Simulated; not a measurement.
Consider the ligand exchange at the In–F bond: `C[CH2][In]([F])[SH]` + NH₃ → `C[CH2][In]([NH2])[SH]` + H–F.

Isolated molecules relaxed with PBE0-D4/def2-TZVP; ΔE leaves out vibrations. CBS: MP2 limit from def2 TZ/QZ plus the TZ coupled-cluster correction, frozen cores. This one scheme is used for every species. Functionals use def2-TZVPP. B3LYP here is the variant with VWN-RPA as its local correlation; programs differ in this. Elements past krypton have def2 core potentials. For In outer-core shells are correlated without core-valence functions, which leaves a few kJ/mol of doubt a bond. One conformer a species, not always the lowest.

`C[CH2][In]([F])[SH]`:

Z-matrix (Å, degrees):
```
C
C 1 1.520
H 1 1.093 2 112.1
H 1 1.094 2 110.8 3 -119.6
H 1 1.093 2 112.1 3 120.8
In 2 2.146 1 114.7 3 -60.4
H 2 1.093 1 111.8 3 59.9
H 2 1.093 1 111.8 3 179.4
S 6 2.375 2 134.0 1 -0.1
F 6 1.960 2 117.7 1 179.8
H 9 1.344 6 93.1 2 -0.0
```

NH₃:

```xyz
4

N    -0.273   -0.058   -0.039
H     0.096    0.533   -0.775
H    -0.114    0.424    0.837
H     0.291   -0.899   -0.023
```

`C[CH2][In]([NH2])[SH]`:

Z-matrix (Å, degrees):
```
C
C 1 1.522
H 1 1.095 2 111.3
H 1 1.093 2 111.9 3 -120.0
H 1 1.093 2 111.9 3 120.0
In 2 2.151 1 113.4 3 179.9
H 2 1.093 1 111.3 3 59.3
H 2 1.093 1 111.3 3 -59.2
S 6 2.404 2 118.5 1 0.7
N 6 2.019 2 127.8 1 -173.4
H 9 1.343 6 94.0 2 -177.3
H 10 1.009 6 119.0 2 -163.6
H 10 1.009 6 119.4 2 -24.6
```

H–F:

```xyz
2

F    -0.291   -0.303   -0.187
H     0.291    0.303    0.187
```

```tsv
level	ΔE (kJ/mol)	difference from CCSD(T)/CBS
PBE-D4	67.4	10.7
r2SCAN-D4	71.4	14.7
PBE0-D4	62.6	5.9
B3LYP-D4	69.8	13.1
ωB97X-V	67.9	11.2
ωB97M-V	65.3	8.6
B2PLYP	68.4	11.7
PBE	71.4	14.7
r2SCAN	72.5	15.8
PBE0	66.1	9.4
B3LYP	76.1	19.4
HF/def2-TZVPP	75.8	19.1
MP2/def2-TZVPP	50.6	-6.1
SCS-MP2/def2-TZVPP	57.2	0.5
CCSD/def2-TZVPP	57.2	0.5
CCSD(T)/def2-TZVPP	55.5	-1.2
HF/def2-QZVPP	77.4	20.7
MP2/def2-QZVPP	51.8	-4.9
SCS-MP2/def2-QZVPP	58.2	1.5
HF/CBS(def2)	77.6	20.9
MP2/CBS(def2)	51.8	-4.9
CCSD/CBS(def2)	58.3	1.6
CCSD(T)/CBS	56.7	0
```

Largest T1 diagnostic among the species: 0.014.

The D4 term adds −6.3 kJ/mol with B3LYP and −3.6 kJ/mol with PBE0; it sums over pairs of atoms, weighted by their polarisabilities, and B3LYP, whose exchange is more repulsive, gets the larger term. From PBE to PBE0 (25 % exact exchange), in def2-TZVPP and without D4, ΔE moves by −5.2 kJ/mol.

CCSD(T)/CBS has its own doubt, a few kJ/mol and more with outer-core shells, so smaller differences from it don't rank the levels.

Wall-clock times of runs on species here (2 to 13 atoms): B97M-V/def2-TZVPP single point (3 runs), 0.45 to 19 s each on 2 to 4 threads; PBE-D4/def2-TZVPP single point (4 runs), 0.2 to 5.5 s each on 2 to 4 threads, plus one NVIDIA H100 GPU for one of the runs; r2SCAN-D4/def2-TZVPP single point (4 runs), 0.5 to 10 s each on 2 to 4 threads, plus one NVIDIA H100 GPU for one of the runs; CCSD(T)/def2-QZVPP single point (2 runs), 0.75 to 10 s each on 2 threads; PBE0-D4/def2-TZVP vibrational analysis (3 runs), 1.2 s to 6.2 min each on 2 to 4 threads; PBE0-D4/def2-TZVP relaxation (4 runs), 0.76 s to 4.1 min each on 2 to 4 threads, plus one NVIDIA H100 GPU for one of the runs. The processor was AMD EPYC 7R13 (where recorded). Some hosts and some GPUs were shared, and the program was a development build.
